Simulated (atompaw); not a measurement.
## How hard is this Eu (Z = 63) PAW (atompaw) potential?

- Element: europium
- Generator: atompaw 4.2.0.5
- Type: PAW
- Functional: PBEsol
- Relativity: scalar-relativistic
- Frozen core: [Kr] 4d10 4f6
- Valence charge: 11
- Reference configuration: 5s2 5p6 5d1 6s2 6p0
- Partial waves: 5s (bound): rc 1.90 bohr; 6s (bound): rc 3.00 bohr; 5p (bound): rc 2.50 bohr; 6p (bound, empty): rc 3.00 bohr; 5d (bound): rc 3.00 bohr; 5d channel at 2.5 Ry: rc 3.00 bohr
- Local potential: troulliermartins scheme with l = 3 at 0.5 Ry, radius 2.70 bohr
- Core correction: smooth core density matched at 1.70 bohr
- Augmentation charge: sinc compensation charge, radius 2.65 bohr; PAW radius 3.00 bohr; waves and projectors: custom polynom2 7 10 vanderbiltortho

The pseudo-atom Hamiltonian at the reference potential is diagonalised in spherical Bessel functions j_l(qr) that vanish at 20 bohr, with q² up to the cutoff. All-electron valence levels (Ry): 5s -3.5462, 6s -0.3001, 5p -1.9583, 6p -0.0968, 5d -0.1955.

Q: How do the lowest levels (Ry) of each channel move with the cutoff, and are there ghosts?

A:

```
cutoff (Ry)     s #1     s #2    s #3     p #1     p #2    p #3     d #1    f #1    f #2  Σ f·Δε (mRy)
          8  -3.5080  -0.2999  0.0030  -1.8839  -0.0961  0.0464  -0.1761  0.0970  0.2084         542.8
         12  -3.5439  -0.3000  0.0030  -1.9428  -0.0966  0.0463  -0.1929  0.0970  0.2084         100.4
         15  -3.5456  -0.3000  0.0030  -1.9531  -0.0966  0.0463  -0.1934  0.0970  0.2083          34.5
         21  -3.5461  -0.3001  0.0030  -1.9540  -0.0967  0.0462  -0.1948  0.0970  0.2082          26.7
         25  -3.5461  -0.3001  0.0030  -1.9563  -0.0967  0.0462  -0.1951  0.0970  0.2082          12.6
         35  -3.5461  -0.3001  0.0030  -1.9572  -0.0967  0.0462  -0.1954  0.0970  0.2081           6.5
         45  -3.5462  -0.3001  0.0030  -1.9579  -0.0967  0.0462  -0.1954  0.0970  0.2081           2.2
         50  -3.5462  -0.3001  0.0030  -1.9580  -0.0967  0.0462  -0.1955  0.0970  0.2081           2.1
         60  -3.5462  -0.3001  0.0030  -1.9581  -0.0968  0.0462  -0.1955  0.0970  0.2081           1.1
         70  -3.5462  -0.3001  0.0030  -1.9582  -0.0968  0.0462  -0.1955  0.0970  0.2081           0.7
         90  -3.5462  -0.3001  0.0030  -1.9583  -0.0968  0.0462  -0.1955  0.0970  0.2081           0.3
        400  -3.5462  -0.3001  0.0030  -1.9583  -0.0968  0.0462  -0.1955  0.0970  0.2081           0.0
```

Result: no extra level below or beside the all-electron valence levels (s, p, d, f tested); 10 mRy is reached at 30 Ry and 1 mRy at 70 Ry.

Run time: the atompaw run behind this needed 19 s (wall time) on one thread (processor not recorded).
